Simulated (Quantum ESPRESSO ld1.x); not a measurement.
All-electron atom: the protactinium ion Pa25+ in [Kr] 4d10 4f14 5s2 5p4.

Method: scalar-relativistic Kohn-Sham, LDA (Slater exchange, VWN5 correlation), spin-polarised, spherical densities, point nucleus; open shells are filled with parallel spins first; computed with ld1.x of Quantum ESPRESSO 7.5.

Energy parts (eV):
total: -733180.7
kinetic: 860325.4
electron-nucleus: -1812456.5
Hartree: 230502.3
exchange-correlation: -11552.0

Orbitals (lengths in bohr, moments of r in powers of bohr; r(max) is where P^2 peaks; r(90%) holds 90 % of the orbital's charge):
\begin{tabular}{lrrrrr}
orbital & occ. & eigenvalue (eV) & r(90%) & <r> & r(max) \\ \hline
1s up & 1 & -113613 & 0.0257 & 0.01387 & 0.0083 \\
1s down & 1 & -113613 & 0.0257 & 0.01387 & 0.0083 \\
2s up & 1 & -21672.9 & 0.0909 & 0.05824 & 0.049 \\
2s down & 1 & -21672.5 & 0.0909 & 0.05824 & 0.049 \\
2p up & 3 & -18175.0 & 0.0885 & 0.05412 & 0.042 \\
2p down & 3 & -18174.4 & 0.0885 & 0.05412 & 0.042 \\
3s up & 1 & -5912.71 & 0.221 & 0.1502 & 0.139 \\
3s down & 1 & -5912.27 & 0.221 & 0.1502 & 0.139 \\
3p up & 3 & -4939.01 & 0.231 & 0.1541 & 0.141 \\
3p down & 3 & -4938.54 & 0.231 & 0.1541 & 0.141 \\
3d up & 5 & -4083.73 & 0.217 & 0.1400 & 0.116 \\
3d down & 5 & -4083.28 & 0.217 & 0.1400 & 0.116 \\
4s up & 1 & -1942.71 & 0.463 & 0.3243 & 0.309 \\
4s down & 1 & -1941.99 & 0.463 & 0.3243 & 0.309 \\
4p up & 3 & -1622.34 & 0.502 & 0.3482 & 0.329 \\
4p down & 3 & -1621.54 & 0.502 & 0.3480 & 0.329 \\
4d up & 5 & -1296.86 & 0.531 & 0.3597 & 0.332 \\
4d down & 5 & -1295.95 & 0.530 & 0.3595 & 0.332 \\
4f up & 7 & -950.837 & 0.543 & 0.3526 & 0.287 \\
4f down & 7 & -949.878 & 0.542 & 0.3521 & 0.287 \\
5s up & 1 & -855.187 & 0.894 & 0.6403 & 0.625 \\
5s down & 1 & -851.488 & 0.893 & 0.6396 & 0.625 \\
5p up & 3 & -743.481 & 0.975 & 0.6966 & 0.682 \\
5p down & 1 & -739.557 & 0.976 & 0.6964 & 0.682 \\
\end{tabular}

The highest occupied level is 5p down at -739.56 eV. The density falls to 0.001 e/bohr^3 at r = 1.54 bohr. For comparison, the ionisation energy in NIST's Atomic Spectra Database is 760 eV (theoretical). In exact Kohn-Sham theory the highest level is minus the ionisation energy, but local and semilocal functionals leave it too shallow, through self-interaction and a potential that decays too fast; potentials with the right tail come closer.

Beside tabulated values, note that scalar-relativistic runs lack spin-orbit coupling.

Cost: the calculation behind this took 0.82 s of wall time on one thread (processor not recorded).
